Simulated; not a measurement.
Reactions of CH₈BFSi₂, SMILES `BC(F)[SiH2][SiH3]`.

Calculated with an electronic-structure code (gas phase, PBE0-D4/def2-TZVP geometries, no zero-point term in ΔE). CCSD(T)/CBS is the MP2 limit (def2-TZVPP, def2-QZVPP) plus CCSD(T) − MP2 in def2-TZVPP, frozen cores. This one scheme is used for every species. Functionals use def2-TZVPP. For Br, Ge outer-core shells are correlated without core-valence functions, which leaves a few kJ/mol of doubt a bond. Scalar relativity is left out up to krypton. One conformer a species, not always the lowest. Close contacts that the SMILES don't draw, and that count in the energies: Br···B 2.28 Å in `BC(F)Br`.

```json
{"reaction": "`BC(F)[SiH2][SiH3]` + `N[SiH](F)F` → `B[SiH](N)F` + `FC(F)[SiH2][SiH3]`", "ωB97X-V (kcal/mol)": "59.6", "PBE0-D4 (kcal/mol)": "61.0", "HF/CBS(def2) (kcal/mol)": "60.1", "r2SCAN-D4 (kcal/mol)": "63.2"}
{"reaction": "`BC(F)[SiH2][SiH3]` + `CO[SiH2]N` → `BN[SiH2]OC` + `FC[SiH2][SiH3]`", "ωB97X-V (kcal/mol)": "-27.6", "PBE0-D4 (kcal/mol)": "-26.0", "HF/CBS(def2) (kcal/mol)": "-32.8", "r2SCAN-D4 (kcal/mol)": "-25.9"}
{"reaction": "`BC(F)[SiH2][SiH3]` + `B1CCN1` → `BC1BNC1` + `FC[SiH2][SiH3]`", "ωB97X-V (kcal/mol)": "-3.3", "PBE0-D4 (kcal/mol)": "-2.5", "HF/CBS(def2) (kcal/mol)": "-5.4", "r2SCAN-D4 (kcal/mol)": "-2.4"}
{"reaction": "`BC(F)[SiH2][SiH3]` + `CN[SiH2]F` → `CN([SiH3])[SiH2]F` + `BC(F)[SiH3]`", "ωB97X-V (kcal/mol)": "-11.1", "PBE0-D4 (kcal/mol)": "-7.8", "HF/CBS(def2) (kcal/mol)": "-15.7", "r2SCAN-D4 (kcal/mol)": "-9.6"}
{"reaction": "`BC(F)[SiH2][SiH3]` + `[CH3][GeH]([F])[SH]` → `[CH3][GeH]([SiH3])[SH]` + `BC(F)[SiH2]F`", "ωB97X-V (kcal/mol)": "-16.6", "PBE0-D4 (kcal/mol)": "-15.8", "HF/CBS(def2) (kcal/mol)": "-21.0", "r2SCAN-D4 (kcal/mol)": "-16.2"}
{"reaction": "`BC(F)[SiH2][SiH3]` + `O[SiH](O)[SiH3]` → `BO[SiH](O)[SiH3]` + `FC[SiH2][SiH3]`", "ωB97X-V (kcal/mol)": "-28.9", "PBE0-D4 (kcal/mol)": "-26.4", "HF/CBS(def2) (kcal/mol)": "-35.6", "r2SCAN-D4 (kcal/mol)": "-26.6"}
{"reaction": "`BC(F)[SiH2][SiH3]` + `OB(F)Br` → `OB(F)[SiH2][SiH3]` + `BC(F)Br`", "ωB97X-V (kcal/mol)": "26.3", "PBE0-D4 (kcal/mol)": "24.9", "HF/CBS(def2) (kcal/mol)": "29.8", "r2SCAN-D4 (kcal/mol)": "25.4"}
{"reaction": "`BC(F)[SiH2][SiH3]` + `BCC(C)C` → `BCC(B)C` + `CC(F)[SiH2][SiH3]`", "ωB97X-V (kcal/mol)": "-0.7", "PBE0-D4 (kcal/mol)": "-3.0", "HF/CBS(def2) (kcal/mol)": "8.2", "r2SCAN-D4 (kcal/mol)": "-2.3"}
{"reaction": "`BC(F)[SiH2][SiH3]` + `C=C1CC1F` → `C=C1CC1[SiH3]` + `BC(F)[SiH2]F`", "ωB97X-V (kcal/mol)": "-51.6", "PBE0-D4 (kcal/mol)": "-48.3", "HF/CBS(def2) (kcal/mol)": "-59.4", "r2SCAN-D4 (kcal/mol)": "-50.8"}
{"reaction": "`BC(F)[SiH2][SiH3]` + `CN[SiH](N)F` → `CN[SiH](N)[SiH3]` + `BC(F)[SiH2]F`", "ωB97X-V (kcal/mol)": "10.5", "PBE0-D4 (kcal/mol)": "11.6", "HF/CBS(def2) (kcal/mol)": "8.5", "r2SCAN-D4 (kcal/mol)": "11.7"}
```

Give the CCSD(T)/CBS values in the same order. (An estimate is asked.)

The program gave: 63.5, -27.8, -3.7, -11.9, -18.6, -28.8, 26.2, -1.5, -55.0, 11.0 kcal/mol.

Largest T1 diagnostic: 0.014, for `OB(F)[SiH2][SiH3]`.

Wall times of runs on species here (5 to 16 atoms): PBE0-D4/def2-TZVPP single point (27 runs), 1.1 to 7 s each on 2 to 4 threads, plus one NVIDIA H100 GPU for one of the runs; r2SCAN-D4/def2-TZVPP single point (27 runs), 1.8 to 7 s each on 2 to 4 threads, plus one NVIDIA H100 GPU for one of the runs; CCSD(T)/def2-QZVPP single point (3 runs), 6 to 33 s each on one NVIDIA H100 GPU, with 2 threads; MP2/def2-QZVPP single point (24 runs), 6.5 to 42 s each on 2 to 4 threads, plus one NVIDIA H100 GPU for one of the runs; PBE0-D4/def2-TZVP vibrational analysis (15 runs), 33 s to 4.7 min each on 2 to 4 threads, plus one NVIDIA H100 GPU for one of the runs; CCSD(T)/def2-TZVPP single point (27 runs), 2.5 s to 16 min each on 2 to 4 threads, plus one NVIDIA H100 GPU for 5 of the runs. They ran on various AMD EPYC, Arm Neoverse and Intel Xeon processors (where recorded). Some hosts and some GPUs were shared with other jobs. The program was a development build.
